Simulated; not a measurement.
Reactions of C$_{2}$H$_{8}$GeO$_{2}$Si (`O[SiH](O)C=[CH][GeH3]`).

Calculated with an electronic-structure code (gas phase, PBE0-D4/def2-TZVP geometries, no zero-point term in ΔE). CCSD(T)/CBS adds triple-zeta CCSD(T) − MP2 to the extrapolated MP2 energy (def2 sets, frozen cores). This one scheme is used for every species. Double bonds are as drawn, so ΔE can hold a change between cis and trans. Functionals use def2-TZVPP. For Ge outer-core shells are correlated without core-valence functions, which leaves a few kJ/mol of doubt a bond. Scalar relativity is left out up to krypton. One conformer a species, not always the lowest.

```csv
reaction,PBE0-D4 (kJ/mol),CCSD(T)/CBS(def2) (kJ/mol)
`O[SiH](O)/C=[CH]\[GeH3]` + `C[SiH](F)F` → `O[SiH](O)C[SiH](F)F` + `C=[CH][GeH3]`,-16,-16
`O[SiH](O)/C=[CH]\[GeH3]` + H–F → `F/C=[CH]/[GeH3]` + `O[SiH2]O`,63,74
`O[SiH](O)/C=[CH]\[GeH3]` + `CO[SiH2]S` → `CO[SiH2][S][GeH3]` + `C=C[SiH](O)O`,-76,-73
`O[SiH](O)/C=[CH]\[GeH3]` + dimethylamine → `C[N](C)[GeH3]` + `C=C[SiH](O)O`,-14,-19
`O[SiH](O)/C=[CH]\[GeH3]` + NH₃ → `N[SiH](O)O` + `C=[CH][GeH3]`,-64,-69
`O[SiH](O)/C=[CH]\[GeH3]` + `[SiH3]N[SiH3]` → `[SiH3][N]([SiH3])[GeH3]` + `C=C[SiH](O)O`,-30,-35
`O[SiH](O)/C=[CH]\[GeH3]` + `[CH3][GeH3]` → `O[SiH](O)[CH2][GeH3]` + `C=[CH][GeH3]`,-9,-13
`O[SiH](O)/C=[CH]\[GeH3]` + `CC#CS` → `CC#C[S][GeH3]` + `C=C[SiH](O)O`,-73,-69
`O[SiH](O)/C=[CH]\[GeH3]` + `[SiH3]S` → `O[SiH](O)S[SiH3]` + `C=[CH][GeH3]`,-75,-74
`O[SiH](O)/C=[CH]\[GeH3]` + `C=C[SiH3]` → `O[SiH](O)/C=C/[SiH3]` + `C=[CH][GeH3]`,-2,-2
```

Largest T1 diagnostic: 0.012, for `F/C=[CH]/[GeH3]`.

Wall-clock times of runs on species here (2 to 14 atoms): PBE0-D4/def2-TZVPP single point (24 runs), 0.15 to 29 s each on 2 to 4 threads, plus one NVIDIA H100 GPU for 5 of the runs; PBE0-D4/def2-TZVP vibrational analysis (17 runs), 1.2 s to 4 min each on 2 to 4 threads, plus one NVIDIA H100 GPU for one of the runs. They ran on various AMD EPYC and Arm Neoverse processors (where recorded). Some hosts and some GPUs were shared, and the program was a development build.
